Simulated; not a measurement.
Consider the silylene formation by 1,1-elimination: `C[SiH](F)CO` → ethanol + `F[SiH]`.

Isolated molecules relaxed with PBE0-D4/def2-TZVP; ΔE leaves out vibrations. CCSD(T)/CBS adds triple-zeta CCSD(T) − MP2 to the extrapolated MP2 energy (def2 sets, frozen cores). This one scheme is used for every species. DFT in def2-TZVPP. B3LYP here is the variant with VWN-RPA as its local correlation; programs differ in this. Each species was taken in one conformer, which may not be the lowest.

CCSD(T)/CBS gives +54.8 kcal/mol.

Another level gave +57.4 kcal/mol. Which?
A. MP2/def2-TZVPP
B. PBE0/def2-TZVPP
C. r2SCAN/def2-TZVPP
D. B3LYP-D4/def2-TZVPP

A. MP2/def2-TZVPP 57.4, B3LYP-D4 53.3, PBE0 55.6, r2SCAN 59.6 kcal/mol.

Largest T1 diagnostic among the species: 0.015.

From PBE to PBE0 (25 % exact exchange), in def2-TZVPP and without D4, ΔE moves by +2.9 kcal/mol. In def2-TZVPP, CCSD(T) changes the Hartree–Fock value by +3.1 kcal/mol (the triples alone add +0.8 kcal/mol) and MP2 changes it by +7.3 kcal/mol.

CCSD(T)/CBS has its own doubt, a few kJ/mol and more with outer-core shells, so smaller differences from it don't rank the levels.

Wall-clock times of runs on species here (3 to 12 atoms): PBE0-D4/def2-TZVPP single point (3 runs), 0.4 to 3 s each on 2 to 4 threads; PBE0-D4/def2-TZVP vibrational analysis (2 runs), 3.7 to 63 s each on 2 threads. The processor was Arm Neoverse V1 (where recorded). Some hosts were shared, so the times are rough. The program was a development build.
